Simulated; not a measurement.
## C2H4BI: structure from calculated spectroscopic constants

These gas-phase data were calculated for one isomer of C2H4BI at B3LYP-D3(BJ)/def2-SVP (harmonic, unscaled wavenumbers; equilibrium rotational constants with average atomic masses):

| Quantity | Value |
| --- | --- |
| rotational constants | 38.11, 1.36, 1.313 GHz |
| all wavenumbers above 1500 cm⁻¹ | 3219, 3151, 3122, 2651, 1652 |

Candidates:

(1) `C=CBI`, a singlet
(2) `IB1CC1`, a singlet

Problem. Assign the data to one candidate and say why.

Solution. Candidate (1). The band at 2651 cm⁻¹ lies where the B–H stretch is expected; (2) has no mode between 2350 and 2900 cm⁻¹.

The same quantities for all candidates:

```
     rotational constants (GHz)   wavenumbers above 1500 cm⁻¹  E above the lowest, B3LYP-D3(BJ)/def2-SVP (kcal/mol)
(1)          38.11, 1.36, 1.313  3219, 3151, 3122, 2651, 1652                                                   0.0
(2)         20.47, 1.684, 1.588        3183, 3171, 3100, 3098                                                  15.0
```

Harmonic stretches to hydrogen usually lie a few per cent above observed fundamentals. Each candidate is one conformer. Atoms past krypton carry core potentials. Programs: an electronic-structure code.

Time and hardware: 4 timed runs behind this (inputs of 8 atoms) took 17 s to 2.4 min of wall time each, on one thread of Arm Neoverse V1. Launch command: `dft run input.yaml --threads 1 --pin off --max-ram 2610MiB --events-out events.jsonl --progress --plain --runs-dir runs`. The hosts were shared with other jobs. The program was a development build.
